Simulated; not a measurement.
ITl, charge -1, doublet, geometry from GFN2-xTB (such geometries of metal compounds can be far from the true shape) (a state made from the parent by changing its charge; the spin is typed, not shown lowest) (core potentials on I, Tl) (a gas-phase anion, which may not be bound at this level).

The program was given this input:
Input:
```yaml
crystal:
  periodic: [false, false, false]
  atoms:
    - {symbol: Tl, position_ang: [-0.00000000, -0.00000000, -1.17686441]}
    - {symbol: I, position_ang: [0.00000000, 0.00000000, 1.79860409]}
basis:
  gaussian:
    orbitals: def2-QZVP.json
hamiltonian:
  xc: b3lyp
total_charge: -1
magnetization: {spin_polarized: true, initial_magnetization: 1}
```
The basis file holds def2-QZVP in the JSON format of the Basis Set Exchange.

**Question.** Give the total energy at the level B3LYP/def2-QZVP run with an electronic-structure code.

**Answer.** -470.4964 Eh

**Question.** Estimate the <S^2> that B3LYP/def2-QZVP returns for this input.

**Answer.** 0.751

A gas-phase anion may not be bound at this level; its values then depend on the basis.

**Question.** Roughly what does it cost on one core?

**Answer.** very roughly 20 core-seconds.
